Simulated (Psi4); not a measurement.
Interaction energy of C2H6 ··· CH3F (SMILES CC and CF). Monomers: optimised at B3LYP-D3(BJ) (def2-TZVP), held rigid. Orientation: lowest of the rigid-body minima from ten starts at GFN2-xTB. Only R, the distance of the centres of mass, is varied, so the lowest point isn't the relaxed dimer.

- SCS-MP2/aug-cc-pVDZ = DF-SCS-MP2/aug-cc-pVDZ, frozen core, counterpoise-corrected in Psi4 1.11
- SAPT0/jun-cc-pVDZ, frozen core (Psi4)

Interaction energies in kJ/mol:

```csv
R / Å,SCS-MP2/aug-cc-pVDZ
3.20,10.01
3.43,1.51
3.62,-1.19
3.83,-2.16
3.99,-2.25
4.26,-1.94
4.49,-1.56
4.80,-1.10
5.31,-0.60
6.04,-0.27
7.00,-0.10
8.35,-0.03
```

Q: Estimate the SAPT0/jun-cc-pVDZ values at these points.

A: 3.20: 8.18; 3.43: 0.88; 3.62: -1.36; 3.83: -2.11; 3.99: -2.13; 4.26: -1.80; 4.49: -1.44; 4.80: -1.02; 5.31: -0.57; 6.04: -0.25; 7.00: -0.10; 8.35: -0.03 (kJ/mol).
